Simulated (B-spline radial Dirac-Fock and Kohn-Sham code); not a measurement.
## Photoelectron lines of Cf²⁺ at 305 eV

System: the Cf²⁺ ion in the configuration [Rn] 5f10.

Model: independent-particle photoionisation in a Dirac-Hartree-Slater potential with a Latter tail, all multipoles, thresholds from Dirac-Fock ΔSCF. Program: a radial atomic solver. The asymmetry parameter β is from the dipole term alone. Kinetic energies are from the vacuum level. Open shells are spread statistically over j, without multiplet splitting.

The last column is dσ/dΩ = σ/(4π) · [1 + β P₂(cos θ)] at θ = 0° from the polarisation vector of linearly polarised light.

| subshell | electrons | binding (eV) | kinetic (eV) | σ (kb) | β | dσ/dΩ (kb/sr) |
| --- | --- | --- | --- | --- | --- | --- |
| 5p3/2 | 4 | 278.8 | 26.22 | 276 | -0.63 | 8.10 |
| 5d3/2 | 4 | 160.6 | 144.4 | 111 | 0.34 | 11.8 |
| 5d5/2 | 6 | 148.1 | 156.9 | 162 | -0.40 | 7.74 |
| 5f5/2 | 4.29 | 22.79 | 282.2 | 64.8 | -0.74 | 1.36 |
| 5f7/2 | 5.71 | 21.06 | 283.9 | 97.9 | -0.61 | 3.04 |
| 6s | 2 | 78.99 | 226.0 | 20.5 | 0.42 | 2.32 |
| 6p1/2 | 2 | 53.61 | 251.4 | 20.0 | 0.28 | 2.04 |
| 6p3/2 | 4 | 39.96 | 265.0 | 48.4 | -0.09 | 3.49 |

Branching ratios of the spin-orbit partners (statistical value in brackets): 5d 1.46 (1.50), 5f 1.51 (1.33), 6p 2.42 (2.00).

Run: 5.2 s of CPU time on 1 thread of Neoverse-V2 (shared host), peak memory 0.47 GiB.

Values without a named source are computed, but for edge energies of neutral atoms, which are taken from tables.
